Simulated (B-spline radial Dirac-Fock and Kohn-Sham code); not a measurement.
Core and valence levels of Cm¹⁷⁺

System: Cm¹⁷⁺, configuration [Xe] 4f14 5d10 6s1; nuclear rms radius 5.8153 fm (A = 247).

Method: Dirac-Fock (average of configuration) total-energy differences with a finite nucleus, the Breit interaction including its frequency dependence, and self-energy and vacuum-polarisation corrections. Computed with a radial B-spline solver. No correlation. Energies are counted from the vacuum level. Subshells whose hole state is unreliable or did not converge are left out.

All terms are in eV, carry their sign (relaxation lowers the binding energy) and add up to the binding energy; ⟨r⟩ is the mean radius of the orbital in the initial state.

```csv
subshell,−ε (Koopmans),relaxation,Breit,self-energy,vacuum polarisation,binding energy,⟨r⟩ (bohr)
1s,129538.1,-100.50,-557.42,-406.79,108.31,128581.7,0.013
2s,25062.2,-56.86,-70.83,-68.50,17.71,24883.8,0.053
2p1/2,24189.1,-62.95,-117.29,-7.48,2.43,24003.8,0.043
2p3/2,19445.0,-55.96,-60.49,-6.36,-0.51,19321.7,0.053
3s,6753.0,-29.07,-14.32,-16.11,4.18,6697.7,0.138
3p1/2,6355.3,-30.68,-24.06,-2.18,0.64,6299.0,0.129
3p3/2,5239.2,-26.91,-11.60,-1.71,-0.16,5198.8,0.148
3d3/2,4619.6,-30.74,-10.45,0.99,-0.18,4579.2,0.128
3d5/2,4400.5,-29.52,-6.94,0.44,-0.17,4364.3,0.133
4s,2055.5,-10.50,-3.43,-4.36,1.14,2038.4,0.298
4p1/2,1872.6,-10.54,-5.85,-0.51,0.16,1855.9,0.296
4p3/2,1570.8,-8.72,-2.44,-0.39,-0.06,1559.2,0.332
4d3/2,1281.1,-9.08,-1.88,0.30,-0.06,1270.4,0.327
4d5/2,1226.0,-8.56,-1.01,0.17,-0.06,1216.6,0.337
4f5/2,843.6,-9.54,-0.16,0.28,-0.04,834.1,0.323
4f7/2,828.9,-9.26,0.23,0.22,-0.04,820.1,0.328
5p1/2,649.1,-1.95,-1.43,-0.11,0.04,645.7,0.628
5p3/2,570.8,-1.47,-0.55,-0.08,-0.02,568.7,0.695
5d3/2,451.2,-1.30,-0.34,0.09,-0.02,449.6,0.746
5d5/2,438.5,-1.17,-0.15,0.06,-0.02,437.2,0.767
6s,332.7,-0.27,-0.29,-0.38,0.10,331.9,1.140
```

For the deepest level, K (1s), the Breit terms make up -0.434 % of the binding energy, QED -0.232 % and orbital relaxation -0.078 %.

Spin-orbit splittings: 2p 4682.1 eV, 3p 1100.2 eV, 3d 215.0 eV, 4p 296.7 eV, 4d 53.84 eV, 4f 14.09 eV, 5p 77.00 eV, 5d 12.37 eV.

Going to the tabulated ground configuration of the next ion removes an electron from P1 (6s), computed at 331.9 eV. NIST lists 332 ± 3 eV as the ionisation energy of this species (theoretical), +0.12 eV from the computed value, within the stated uncertainty.
